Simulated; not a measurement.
The gradient vanishes at this geometry of H7NSi3 (the open-chain isomer HSi–NH–SiH2–SiH3, point group Cs), reached from a distorted start meant as the four-membered NSi3 ring.

```xyz
11

N     -1.2552     0.4619     0.7354
Si    -0.5058     2.0043     0.8567
Si     1.6136    -0.3358    -0.8662
Si    -0.5043    -0.9154    -0.0435
H     -2.1776     0.3143     1.1258
H     -1.6563     2.6823     1.6095
H      2.1535    -1.5726    -1.5018
H      1.5399     0.7276    -1.9007
H      2.5414     0.0760     0.2182
H     -1.3671    -1.4005    -1.1586
H     -0.3823    -2.0421     0.9252
```
Charge 0, spin multiplicity 1.

Q: A frequency calculation with PBE0/def2-TZVP, restricted follows. What does it show?

A: Minimum. Harmonic wavenumbers (cm⁻¹): 90, 96, 171, 248, 280, 371, 411, 517, 603, 653, 674, 748 (the lowest ones). Another start of this set ends 27.4 kcal/mol lower at this level (the intended structure, SMILES N1[SiH2][SiH2][SiH2]1; C2v).
